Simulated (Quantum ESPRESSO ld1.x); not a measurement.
The run below uses ld1.x (Quantum ESPRESSO 7.5).

```
 &input
    zed=97.0,
    iswitch=1,
    rel=1,
    dft='PBESOL',
    config='[Rn] 5f7.75 6d1.25 7s2',
    verbosity='high',
    prefix='ld1',
    max_out_wfc=37,
    file_charge='ld1.rho',
 /
```

Command: `OMP_NUM_THREADS=1 ld1.x < ld1.in > ld1.out`

Output (excerpt):

```
     Program LD1 v.7.5 starts

     --------------------------- All-electron run ----------------------------

     scalar relativistic calculation

     atomic number is 97.00
     dft =PBESOL   lsd =0 sic =0 latt =0  beta=0.20 tr2=1.0E-14
     Exchange-correlation= PBESOL
                           (   1   4  10   8   0   0   0)
     mesh =2149 r(mesh) = 100.41273 a.u. xmin = -8.00 dx = 0.00800
     1 Ry =  13.60569312 eV, c = 137.03599908

     n l     nl                  e(Ry)          e(Ha)          e(eV)
     1 0     1S 1( 2.00)   -9726.542867517   -4863.271433758-132336.3574031
     2 0     2S 1( 2.00)   -1856.732392981    -928.366196490 -25262.1311504
     2 1     2P 1( 6.00)   -1509.842999794    -754.921499897 -20542.4605191
     3 0     3S 1( 2.00)    -476.972604641    -238.486302321  -6489.5428868
     3 1     3P 1( 6.00)    -381.985974973    -190.992987487  -5197.1839528
     4 0     4S 1( 2.00)    -125.524891285     -62.762445643  -1707.8531501
     4 1     4P 1( 6.00)     -94.599677355     -47.299838677  -1287.0941796
     3 2     3D 1(10.00)    -306.791220410    -153.395610205  -4174.1071977
     5 0     5S 1( 2.00)     -28.835829033     -14.417914517   -392.3314408
     5 1     5P 1( 6.00)     -19.018426338      -9.509213169   -258.7588724
     4 2     4D 1(10.00)     -65.994806400     -32.997403200   -897.9050836
     6 0     6S 1( 2.00)      -4.336419961      -2.168209981    -58.9999992
     5 2     5D 1(10.00)      -9.375843832      -4.687921916   -127.5648539
     4 3     4F 1(14.00)     -36.513664276     -18.256832138   -496.7937109
     6 1     6P 1( 6.00)      -1.999793089      -0.999896545    -27.2085711
     5 3     5F 1( 7.75)      -0.629624423      -0.314812211     -8.5664767
     6 2     6D 1( 1.25)      -0.158948569      -0.079474284     -2.1626054
     7 0     7S 1( 2.00)      -0.349970315      -0.174985157     -4.7615887

     final scf error:  1.0E-14 reached in  38 iterations

     Etot =  -64139.332963 Ry,  -32069.666482 Ha, -872660.081413 eV

     Ekin =   77467.399952 Ry,   38733.699976 Ha, 1053997.670784 eV
     Encl = -164225.719509 Ry,  -82112.859754 Ha,-2234404.742538 eV
     Eh   =   23643.659823 Ry,   11821.829912 Ha,  321688.379860 eV
     Exc  =   -1024.673230 Ry,    -512.336615 Ha,  -13941.389518 eV
```

Run on one thread of a shared host, so times are rough (Intel(R) Xeon(R) Processor @ 2.60GHz): 0.85 s of CPU time, 1.4 s wall, 38 iterations on 2149 mesh points.
